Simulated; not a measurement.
Reactions of Cl₂H₅NSi₂, SMILES `N[Si]([SiH3])(Cl)Cl`.

Calculated with an electronic-structure code (gas phase, PBE0-D4/def2-TZVP geometries, no zero-point term in ΔE). CCSD(T)/CBS adds triple-zeta CCSD(T) − MP2 to the extrapolated MP2 energy (def2 sets, frozen cores). This one scheme is used for every species, atoms too. DFT in def2-TZVPP. Open shells (•) are unrestricted, without spin–orbit coupling. Spin–orbit coupling would lower the free atoms: a little for Cl. Bonds to Ga are less sure, by a few kJ/mol each and by 10 to 20 or more in all where they break to atoms, as the def2 sets lack core-valence functions. Scalar relativity is left out up to krypton. Each species was taken in one conformer, which may not be the lowest.

| reaction | PBE-D4 (kJ/mol) | MP2/CBS(def2) (kJ/mol) | ωB97M-V (kJ/mol) | CCSD/CBS(def2) (kJ/mol) | CCSD(T)/CBS(def2) (kJ/mol) |
| --- | --- | --- | --- | --- | --- |
| `N[Si]([SiH3])(Cl)Cl` + CH₃OH → `CO[Si](N)([SiH3])Cl` + HCl | -2 | -6 | -9 | -11 | -10 |
| `N[Si]([SiH3])(Cl)Cl` + `N[SiH](N)O` → `N[SiH](N)O[SiH3]` + `N[SiH](Cl)Cl` | -78 | -112 | -108 | -111 | -106 |
| `N[Si]([SiH3])(Cl)Cl` + H₂O → `O[Si]([SiH3])(Cl)Cl` + NH₃ | -42 | -41 | -45 | -43 | -42 |
| `N[Si]([SiH3])(Cl)Cl` + H–F → `F[Si]([SiH3])(Cl)Cl` + NH₃ | -74 | -71 | -79 | -77 | -75 |
| `N[Si]([SiH3])(Cl)Cl` → `Cl[Si]Cl` + `N[SiH3]` | 171 | 182 | 157 | 168 | 170 |
| `N[Si]([SiH3])(Cl)Cl` + `[OH][Ga]([Cl])[Cl]` → `[SiH3][O][Ga]([Cl])[Cl]` + `N[SiH](Cl)Cl` | -69 | -105 | -100 | -104 | -99 |
| `N[Si]([SiH3])(Cl)Cl` + `[CH3][Al]([SiH3])[BH]O` → `C[Si](N)(Cl)Cl` + `O[BH][Al]([SiH3])[SiH3]` | -29 | -28 | -29 | -32 | -30 |
| `N[Si]([SiH3])(Cl)Cl` → Cl• + `N[Si]([SiH3])Cl`• | 456 | 499 | 475 | 463 | 472 |
| `N[Si]([SiH3])(Cl)Cl` + H₂O → `N[Si](O)(Cl)Cl` + SiH₄ | -92 | -115 | -120 | -115 | -111 |
| `N[Si]([SiH3])(Cl)Cl` → `N[SiH](Cl)Cl` + `[SiH2]` | 252 | 250 | 227 | 228 | 234 |

Largest T1 diagnostic: 0.015, for `N[Si]([SiH3])Cl`•.

Wall-clock times of runs on species here (2 to 14 atoms): PBE0-D4/def2-TZVPP single point (23 runs), 0.15 to 6 s each on 2 to 4 threads, plus one NVIDIA H100 GPU for 2 of the runs; PBE0-D4/def2-TZVP vibrational analysis (19 runs), 0.8 s to 4.4 min each on 2 to 4 threads. They ran on various AMD EPYC, Arm Neoverse and Intel Xeon processors (where recorded). Some hosts and some GPUs were shared, so the times are rough. The program was a development build.
